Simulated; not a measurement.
PBE against PBE0 for isotetrasilane. Each level is taken at its own relaxed geometries (where no basis is named, def2-TZVP; DFT functionals carry a dispersion term only where D3 is named).

The structure compared is the lowest at PBE0 among those that both levels reach and that pass the checks made (modes over 15 cm⁻¹, clear bonding, no singlet with degenerate open orbitals and, where defined, T1 under 0.022 for singlets or 0.03 for open shells and <S²> within 0.1 of the pure value). Its geometry at PBE0:

```xyz
14

Si    -0.0091     2.0888    -0.7531
Si     0.0605     0.1898     0.6148
Si     1.9027    -1.1435     0.0573
Si    -1.9227    -1.0364     0.4011
H      1.2425     2.8814    -0.6152
H     -0.1540     1.6752    -2.1750
H     -1.1638     2.9545    -0.3912
H      0.2006     0.6286     2.0352
H      3.1696    -0.3783     0.2104
H      1.7866    -1.5902    -1.3572
H      1.9639    -2.3465     0.9308
H     -1.8951    -2.2365     1.2802
H     -3.0980    -0.2020     0.7702
H     -2.0835    -1.4848    -1.0085
```
Charge 0, spin multiplicity 1.

```tsv
quantity	PBE	r2SCAN	B3LYP (VWN5)	PBE0
mean Si–H bond of the singlet (Å)	___	1.488	1.485	1.488
mean Si–Si bond of the singlet (Å)	___	2.340	2.354	2.341
highest mode of the singlet (cm⁻¹)	___	2222	2223	2228
harmonic zero-point energy of the singlet (kcal/mol)	___	52.16	52.48	52.31
```

Task: Estimate the withheld PBE values from the levels shown.

Result: 
- mean Si–H bond of the singlet (Å), PBE: 1.498
- mean Si–Si bond of the singlet (Å), PBE: 2.350
- highest mode of the singlet (cm⁻¹), PBE: 2168
- harmonic zero-point energy of the singlet (kcal/mol), PBE: 50.69

PBE − PBE0: mean Si–H bond of the singlet (Å) +0.009; mean Si–Si bond of the singlet (Å) +0.009; highest mode of the singlet (cm⁻¹) -60; harmonic zero-point energy of the singlet (kcal/mol) -1.62.

Singlets are unrestricted at PBE, r2SCAN, B3LYP (VWN5), PBE0. Only some starts were tried; other isomers or loose complexes may lie lower. Multiplicity 3 is left out (a mode under 15 cm⁻¹ at PBE0). Multiplicity 5 is left out (unconverged or unlike at the two levels, or too high above the lowest end found). Modes are matched by rank, not by symmetry. 

PBE0 is itself an approximate functional, so these are differences between two approximations. Differences are taken before rounding.
Bonds are judged by distance (1.2 times the sum of covalent radii, 1.32 for bridging hydrogen, 1.5 where pieces are held stiffly; atoms across a flat four-ring of two O, N, S or halogen bridges, and doubly bridged s-block atoms, are not joined).
